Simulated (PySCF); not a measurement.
PySCF job for Cl4HSi2, SMILES Cl[SiH][Si](Cl)(Cl)Cl, multiplicity 2, ωB97X/def2-TZVP. Geometry optimised at ωB97X-D3(BJ)/def2-SVP. The isomer is the one that the SMILES or the coordinates give; other isomers of the formula were not compared. Other conformers were not sampled.

```python
import numpy as np
from pyscf import gto, scf, dft, lo
from pyscf.data import radii
from pyscf.prop.polarizability import uks as pol

mol = gto.M(
    atom='''
    Cl    2.62262600   -1.26523438   -0.21174740
    Si    1.62613521    0.47802137   -0.69570195
    Si   -0.54802587    0.25013534    0.04426199
    Cl   -0.65087275   -0.06431346    2.06471991
    Cl   -1.42604100   -1.33322481   -0.90383495
    Cl   -1.57032547    1.96682945   -0.40867955
    H     2.32489378    1.63684041   -0.06762683
    ''',
    basis='def2-TZVP',
    charge=0,
    spin=1,
    max_memory=1600,
    verbose=4,
)
mf = dft.UKS(mol, xc='wb97x').density_fit(auxbasis='def2-universal-jkfit')
mf.grids.level = 3
mf.conv_tol = 1e-10
mf.max_cycle = 100
mf.kernel()
fine, coarse = mf.grids, dft.Grids(mol).set(level=1).build(with_non0tab=True)
for _ in range(3):  # follow internal instabilities
    mf.grids = coarse
    mo, _, stable, _ = mf.stability(return_status=True, nroots=4)
    mf.grids = fine
    if stable:
        break
    mf.kernel(mf.make_rdm1(mo, mf.mo_occ))
mf.analyze()

# [left out here: the lines that compute and print the populations, bond orders and multipoles]
```

Output:

```
PySCF version 2.14.0

[INPUT] verbose = 4
[INPUT] num. atoms = 7
[INPUT] num. electrons = 97
[INPUT] charge = 0
[INPUT] spin (= nelec alpha-beta = 2S) = 1
[INPUT] symmetry False subgroup None
[INPUT] Mole.unit = angstrom
[INPUT] Symbol           X                Y                Z      unit          X                Y                Z       unit  Magmom
[INPUT]  1 Cl     2.622626000000  -1.265234380000  -0.211747400000 AA    4.956044867164  -2.390946461584  -0.400144593589 Bohr   0.0
[INPUT]  2 Si     1.626135210000   0.478021370000  -0.695701950000 AA    3.072950188412   0.903329470989  -1.314686149826 Bohr   0.0
[INPUT]  3 Si    -0.548025870000   0.250135340000   0.044261990000 AA   -1.035618803476   0.472687286675   0.083643038828 Bohr   0.0
[INPUT]  4 Cl    -0.650872750000  -0.064313460000   2.064719910000 AA   -1.229971239443  -0.121534825523   3.901755153837 Bohr   0.0
[INPUT]  5 Cl    -1.426041000000  -1.333224810000  -0.903834950000 AA   -2.694826932401  -2.519429753375  -1.708000517310 Bohr   0.0
[INPUT]  6 Cl    -1.570325470000   1.966829450000  -0.408679550000 AA   -2.967485064729   3.716768994229  -0.772292422210 Bohr   0.0
[INPUT]  7 H      2.324893780000   1.636840410000  -0.067626830000 AA    4.393412512905   3.093180084521  -0.127796187373 Bohr   0.0

nuclear repulsion = 689.434194079837
number of shells = 82
number of NR pGTOs = 386
number of NR cGTOs = 228
basis = def2-TZVP
ecp = {}


[settings echo left out]
init E= -2421.15108338081
  alpha nocc = 49  HOMO = -0.162529033856181  LUMO = -0.013341800171182
  beta  nocc = 48  HOMO = -0.321993838963568  LUMO = -0.162529033856192

WARN: HOMO -0.162529033856181 >= LUMO -0.162529033856192

cycle= 1 E= -2420.50187174827  delta_E= 0.649  |g|= 0.411  |ddm|= 1.68
  alpha nocc = 49  HOMO = -0.373849328891009  LUMO = -0.0317821463928105
  beta  nocc = 48  HOMO = -0.425173505595364  LUMO = -0.142851475660002
  HOMO = -0.373849328891  LUMO = -0.14285147566  gap/eV = 6.28577
cycle= 2 E= -2420.53034646472  delta_E= -0.0285  |g|= 0.406  |ddm|= 0.709
  alpha nocc = 49  HOMO = -0.329820285951733  LUMO = 0.0319856533130505
  beta  nocc = 48  HOMO = -0.401694885024046  LUMO = -0.0803409981277845
  HOMO = -0.329820285952  LUMO = -0.0803409981278  gap/eV = 6.78868
cycle= 3 E= -2420.61058917823  delta_E= -0.0802  |g|= 0.0296  |ddm|= 0.306
  alpha nocc = 49  HOMO = -0.326794752490621  LUMO = 0.037227918004838
  beta  nocc = 48  HOMO = -0.400906414582046  LUMO = -0.069744123423721
  HOMO = -0.326794752491  LUMO = -0.0697441234237  gap/eV = 6.99470
cycle= 4 E= -2420.61158584971  delta_E= -0.000997  |g|= 0.0123  |ddm|= 0.0606
  alpha nocc = 49  HOMO = -0.329624995152635  LUMO = 0.0377709073105237
  beta  nocc = 48  HOMO = -0.401158914205556  LUMO = -0.0702828587098203
  HOMO = -0.329624995153  LUMO = -0.0702828587098  gap/eV = 7.05706
cycle= 5 E= -2420.61179747596  delta_E= -0.000212  |g|= 0.00572  |ddm|= 0.0306
  alpha nocc = 49  HOMO = -0.330197445673473  LUMO = 0.0374940175698875
  beta  nocc = 48  HOMO = -0.401793120866603  LUMO = -0.0701610426519146
  HOMO = -0.330197445673  LUMO = -0.0701610426519  gap/eV = 7.07595
cycle= 6 E= -2420.61183734109  delta_E= -3.99e-05  |g|= 0.00169  |ddm|= 0.0118
  alpha nocc = 49  HOMO = -0.330495020936059  LUMO = 0.0373324952347041
  beta  nocc = 48  HOMO = -0.401934188079387  LUMO = -0.0704599175361551
  HOMO = -0.330495020936  LUMO = -0.0704599175362  gap/eV = 7.07592
cycle= 7 E= -2420.61184470479  delta_E= -7.36e-06  |g|= 0.00076  |ddm|= 0.00561
  alpha nocc = 49  HOMO = -0.330502113499797  LUMO = 0.0373626678546124
  beta  nocc = 48  HOMO = -0.401925715449174  LUMO = -0.0704409023403407
  HOMO = -0.3305021135  LUMO = -0.0704409023403  gap/eV = 7.07663
cycle= 8 E= -2420.61184622432  delta_E= -1.52e-06  |g|= 0.000311  |ddm|= 0.00243
  alpha nocc = 49  HOMO = -0.330503981781348  LUMO = 0.037375025090256
  beta  nocc = 48  HOMO = -0.40191528215049  LUMO = -0.0704437917409315
  HOMO = -0.330503981781  LUMO = -0.0704437917409  gap/eV = 7.07660
cycle= 9 E= -2420.61184657639  delta_E= -3.52e-07  |g|= 0.000111  |ddm|= 0.0013
  alpha nocc = 49  HOMO = -0.330509717496696  LUMO = 0.0373689337690521
  beta  nocc = 48  HOMO = -0.401917023752361  LUMO = -0.0704710037108995
  HOMO = -0.330509717497  LUMO = -0.0704710037109  gap/eV = 7.07601
cycle= 10 E= -2420.6118466246  delta_E= -4.82e-08  |g|= 4.21e-05  |ddm|= 0.000461
  alpha nocc = 49  HOMO = -0.330504286974108  LUMO = 0.037371926983905
  beta  nocc = 48  HOMO = -0.401914403415368  LUMO = -0.0704699812227432
  HOMO = -0.330504286974  LUMO = -0.0704699812227  gap/eV = 7.07589
cycle= 11 E= -2420.61184663007  delta_E= -5.48e-09  |g|= 1.77e-05  |ddm|= 0.00013
  alpha nocc = 49  HOMO = -0.330505578306507  LUMO = 0.0373710961547253
  beta  nocc = 48  HOMO = -0.401914783170788  LUMO = -0.0704719658541215
  HOMO = -0.330505578307  LUMO = -0.0704719658541  gap/eV = 7.07588
cycle= 12 E= -2420.6118466311  delta_E= -1.03e-09  |g|= 7.21e-06  |ddm|= 5.37e-05
[...]
pop of  2 Si 2s        0.99986 | 0.99986
pop of  2 Si 3s        0.51243 | 0.49928
pop of  2 Si 4s        0.00446 | 0.00435
pop of  2 Si 5s        0.00011 | 0.00011
pop of  2 Si 2px       0.99994 | 0.99994
pop of  2 Si 2py       0.99993 | 0.99994
pop of  2 Si 2pz       0.99994 | 0.99994
pop of  2 Si 3px       0.41699 | 0.39108
pop of  2 Si 3py       0.30348 | 0.30156
pop of  2 Si 3pz       0.31175 | 0.31867
pop of  2 Si 4px       0.00683 | 0.00624
pop of  2 Si 4py       0.00694 | 0.00688
pop of  2 Si 4pz       0.00689 | 0.00674
pop of  2 Si 5px       0.00030 | 0.00025
pop of  2 Si 5py       0.00052 | 0.00051
pop of  2 Si 5pz       0.00051 | 0.00047
pop of  2 Si 6px       0.00001 | 0.00001
pop of  2 Si 6py       0.00001 | 0.00001
pop of  2 Si 6pz       0.00001 | 0.00001
pop of  2 Si 3dxy      0.00566 | 0.00555
pop of  2 Si 3dyz      0.00839 | 0.00836
pop of  2 Si 3dz^2     0.00848 | 0.00716
pop of  2 Si 3dxz      0.00698 | 0.00819
pop of  2 Si 3dx2-y2    0.01023 | 0.00926
pop of  2 Si 4dxy      0.00176 | 0.00179
pop of  2 Si 4dyz      0.00136 | 0.00135
pop of  2 Si 4dz^2     0.00221 | 0.00208
pop of  2 Si 4dxz      0.00101 | 0.00094
pop of  2 Si 4dx2-y2    0.00117 | 0.00117
pop of  2 Si 4f-3      0.00069 | 0.00069
pop of  2 Si 4f-2      0.00025 | 0.00024
pop of  2 Si 4f-1      0.00093 | 0.00090
pop of  2 Si 4f+0      0.00118 | 0.00122
pop of  2 Si 4f+1      0.00051 | 0.00047
pop of  2 Si 4f+2      0.00018 | 0.00020
pop of  2 Si 4f+3      0.00097 | 0.00097
pop of  3 Cl 1s        0.99999 | 0.99999
pop of  3 Cl 2s        0.99987 | 0.99987
pop of  3 Cl 3s        0.92662 | 0.92423
pop of  3 Cl 4s        0.00098 | 0.00081
pop of  3 Cl 5s        0.00010 | 0.00009
pop of  3 Cl 2px       0.99997 | 0.99997
pop of  3 Cl 2py       0.99997 | 0.99997
pop of  3 Cl 2pz       0.99996 | 0.99995
pop of  3 Cl 3px       0.96693 | 0.95276
pop of  3 Cl 3py       0.95565 | 0.95430
pop of  3 Cl 3pz       0.78165 | 0.76566
pop of  3 Cl 4px       0.00148 | 0.00120
pop of  3 Cl 4py       0.00089 | 0.00087
pop of  3 Cl 4pz       0.00140 | 0.00137
pop of  3 Cl 5px       0.00006 | 0.00007
pop of  3 Cl 5py       0.00007 | 0.00007
pop of  3 Cl 5pz       0.00039 | 0.00032
pop of  3 Cl 6px       0.00010 | 0.00008
pop of  3 Cl 6py       0.00006 | 0.00006
pop of  3 Cl 6pz       0.00010 | 0.00009
pop of  3 Cl 3dxy      0.00015 | 0.00014
pop of  3 Cl 3dyz      0.00245 | 0.00246
pop of  3 Cl 3dz^2     0.00683 | 0.00681
pop of  3 Cl 3dxz      0.00204 | 0.00218
pop of  3 Cl 3dx2-y2    0.00016 | 0.00013
pop of  3 Cl 4dxy      0.00002 | 0.00002
pop of  3 Cl 4dyz      0.00029 | 0.00029
pop of  3 Cl 4dz^2     0.00032 | 0.00032
pop of  3 Cl 4dxz      0.00030 | 0.00034
pop of  3 Cl 4dx2-y2    0.00003 | 0.00003
pop of  3 Cl 4f-3      0.00000 | 0.00000
pop of  3 Cl 4f-2      0.00002 | 0.00002
pop of  3 Cl 4f-1      0.00026 | 0.00025
pop of  3 Cl 4f+0      0.00052 | 0.00050
pop of  3 Cl 4f+1      0.00020 | 0.00021
pop of  3 Cl 4f+2      0.00003 | 0.00003
pop of  3 Cl 4f+3      0.00000 | 0.00000
pop of  4 Cl 1s        0.99999 | 0.99999
pop of  4 Cl 2s        0.99987 | 0.99987
pop of  4 Cl 3s        0.92424 | 0.92445
pop of  4 Cl 4s        0.00084 | 0.00084
pop of  4 Cl 5s        0.00009 | 0.00009
pop of  4 Cl 2px       0.99996 | 0.99996
pop of  4 Cl 2py       0.99996 | 0.99996
pop of  4 Cl 2pz       0.99996 | 0.99996
pop of  4 Cl 3px       0.92655 | 0.92845
pop of  4 Cl 3py       0.84321 | 0.84464
pop of  4 Cl 3pz       0.91877 | 0.91729
pop of  4 Cl 4px       0.00149 | 0.00134
pop of  4 Cl 4py       0.00123 | 0.00122
pop of  4 Cl 4pz       0.00113 | 0.00116
pop of  4 Cl 5px       0.00012 | 0.00012
pop of  4 Cl 5py       0.00024 | 0.00024
pop of  4 Cl 5pz       0.00012 | 0.00012
pop of  4 Cl 6px       0.00010 | 0.00009
pop of  4 Cl 6py       0.00008 | 0.00009
pop of  4 Cl 6pz       0.00008 | 0.00008
pop of  4 Cl 3dxy      0.00314 | 0.00310
pop of  4 Cl 3dyz      0.00356 | 0.00357
pop of  4 Cl 3dz^2     0.00133 | 0.00130
pop of  4 Cl 3dxz      0.00142 | 0.00144
pop of  4 Cl 3dx2-y2    0.00230 | 0.00233
pop of  4 Cl 4dxy      0.00024 | 0.00022
pop of  4 Cl 4dyz      0.00024 | 0.00023
pop of  4 Cl 4dz^2     0.00016 | 0.00017
pop of  4 Cl 4dxz      0.00013 | 0.00013
pop of  4 Cl 4dx2-y2    0.00024 | 0.00022
pop of  4 Cl 4f-3      0.00013 | 0.00013
pop of  4 Cl 4f-2      0.00024 | 0.00024
pop of  4 Cl 4f-1      0.00014 | 0.00014
pop of  4 Cl 4f+0      0.00012 | 0.00012
pop of  4 Cl 4f+1      0.00005 | 0.00005
pop of  4 Cl 4f+2      0.00015 | 0.00015
pop of  4 Cl 4f+3      0.00020 | 0.00020
pop of  5 Cl 1s        0.99999 | 0.99999
pop of  5 Cl 2s        0.99987 | 0.99987
pop of  5 Cl 3s        0.92494 | 0.92505
pop of  5 Cl 4s        0.00082 | 0.00082
pop of  5 Cl 5s        0.00009 | 0.00009
pop of  5 Cl 2px       0.99996 | 0.99996
pop of  5 Cl 2py       0.99996 | 0.99996
pop of  5 Cl 2pz       0.99997 | 0.99997
pop of  5 Cl 3px       0.91658 | 0.91594
pop of  5 Cl 3py       0.82521 | 0.82569
pop of  5 Cl 3pz       0.95161 | 0.94984
pop of  5 Cl 4px       0.00140 | 0.00121
pop of  5 Cl 4py       0.00134 | 0.00131
pop of  5 Cl 4pz       0.00094 | 0.00098
pop of  5 Cl 5px       0.00014 | 0.00014
pop of  5 Cl 5py       0.00027 | 0.00028
pop of  5 Cl 5pz       0.00008 | 0.00007
pop of  5 Cl 6px       0.00009 | 0.00008
pop of  5 Cl 6py       0.00010 | 0.00010
pop of  5 Cl 6pz       0.00007 | 0.00007
pop of  5 Cl 3dxy      0.00419 | 0.00419
pop of  5 Cl 3dyz      0.00204 | 0.00205
pop of  5 Cl 3dz^2     0.00169 | 0.00167
pop of  5 Cl 3dxz      0.00092 | 0.00093
pop of  5 Cl 3dx2-y2    0.00273 | 0.00275
pop of  5 Cl 4dxy      0.00028 | 0.00026
pop of  5 Cl 4dyz      0.00021 | 0.00022
pop of  5 Cl 4dz^2     0.00011 | 0.00011
pop of  5 Cl 4dxz      0.00011 | 0.00011
pop of  5 Cl 4dx2-y2    0.00028 | 0.00025
pop of  5 Cl 4f-3      0.00018 | 0.00018
pop of  5 Cl 4f-2      0.00015 | 0.00015
pop of  5 Cl 4f-1      0.00014 | 0.00015
pop of  5 Cl 4f+0      0.00010 | 0.00010
pop of  5 Cl 4f+1      0.00006 | 0.00006
pop of  5 Cl 4f+2      0.00007 | 0.00007
pop of  5 Cl 4f+3      0.00031 | 0.00031
pop of  6 H 1s        0.53238 | 0.51848
pop of  6 H 2s        0.00203 | 0.00185
pop of  6 H 3s        0.00039 | 0.00034
pop of  6 H 2px       0.00067 | 0.00061
pop of  6 H 2py       0.00128 | 0.00127
pop of  6 H 2pz       0.00031 | 0.00050
In total            49.00000 | 48.00000
 [note: PySCF takes these on meta-Lowdin orbitals]
 ** Mulliken atomic charges   ( Nelec_alpha | Nelec_beta ) **
charge of  0Cl =     -0.26012  (     8.66819      8.59193 )
charge of  1Si =      0.33236  (     7.25320      6.41444 )
charge of  2Si =      0.79075  (     6.62286      6.58639 )
charge of  3Cl =     -0.26530  (     8.64985      8.61545 )
charge of  4Cl =     -0.26560  (     8.63186      8.63374 )
charge of  5Cl =     -0.27198  (     8.63699      8.63499 )
charge of  6H =     -0.06012  (     0.53706      0.52306 )
Dipole moment(X, Y, Z, Debye):  0.69707,  0.94294, -0.52964
Mulliken charges [-0.1949  0.1945  0.4949 -0.1668 -0.1681 -0.1769  0.0174] spin [ 6.870e-02  8.079e-01  6.450e-02  2.940e-02 -4.000e-04  3.200e-03
  2.660e-02]
lowdin charges [ 0.2244 -0.1251 -0.8919  0.272   0.2787  0.2695 -0.0275] spin [ 0.0845  0.7828  0.0813  0.0323 -0.0009  0.0027  0.0174]
meta_lowdin charges [-0.2601  0.3324  0.7907 -0.2653 -0.2656 -0.272  -0.0601] spin [ 0.0763  0.8388  0.0365  0.0344 -0.0019  0.002   0.014 ]
bond order Cl1-Si2: Mayer 1.187, Wiberg (Lowdin) 1.893
bond order Si2-Si3: Mayer 0.939, Wiberg (Lowdin) 1.194
bond order Si3-Cl4: Mayer 1.220, Wiberg (Lowdin) 1.859
bond order Si3-Cl5: Mayer 1.221, Wiberg (Lowdin) 1.864
bond order Si3-Cl6: Mayer 1.207, Wiberg (Lowdin) 1.851
bond order Si2-H7: Mayer 0.931, Wiberg (Lowdin) 0.956
dipole / D [ 0.6971  0.9429 -0.5296] traceless quadrupole (Buckingham) / D A [[-1.041   3.5555 -0.9353]
 [ 3.5555  0.4614 -0.9595]
 [-0.9353 -0.9595  0.5796]]
ESP charges [-0.0923  0.1576 -0.0497 -0.0156 -0.0115 -0.0134  0.0248]
Isotropic polarizability 97.3684019019
Polarizability anisotropy 16.3605544587
```

Self-consistency was reached.
